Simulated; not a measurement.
Results of a calculation; reference values are marked as such.
Effect of the nuclear size on neutral berkelium, [Rn] 5f9 7s2. Level of theory: Dirac Kohn-Sham, exchange-only LDA, spin-unpolarised, spherical densities, finite nucleus; open shells are shared between the two j in proportion to 2j + 1; Fermi nuclear charge, rms radius 5.82 fm (a radial shooting solver on a logarithmic mesh with Libxc functionals). The rms radius is varied about that value; shifts are against it.

| rms radius (fm) | total energy shift (eV) | density at nucleus (e/bohr^3) | 1s1/2 shift (meV) | 2s1/2 shift (meV) | 6s1/2 shift (meV) | 6p1/2 shift (meV) | 7s1/2 shift (meV) | 5f7/2 shift (meV) | 7p1/2 (empty) shift (meV) |
|---|---|---|---|---|---|---|---|---|---|
| 4.6813 | -212 | 1.082e+07 | -80900 | -14400 | -46.9 | 0.303 | -2.06 | 6.45 | 1.24 |
| 5.6001 | -41.6 | 9.641e+06 | -15800 | -2820 | -9.17 | 0.056 | -0.403 | 1.26 | 0.242 |
| 5.8153 | 0 | 9.411e+06 | 0.000 | 0.000 | 0.000 | 0.000 | 0.000 | 0.000 | 0.000 |
| 5.9956 | 35.3 | 9.228e+06 | 13400 | 2390 | 7.77 | -0.047 | 0.342 | -1.07 | -0.206 |
| 6.455 | 127 | 8.8e+06 | 48300 | 8590 | 27.9 | -0.163 | 1.23 | -3.86 | -0.739 |

Slopes of the eigenvalues against <r^2> in GHz/fm^2, as finite differences over the two radii next to the reference (eigenvalue slopes, not the field-shift constants of lines): 1s1/2 1540000, 2s1/2 275000, 6s1/2 893, 6p1/2 -5.43, 7s1/2 39.3, 5f7/2 -123, 7p1/2 (empty) -23.6.

Cost: 5 timed runs behind this took 0.17 to 0.18 s of wall time each (median 0.17 s), on one thread (processor not recorded).
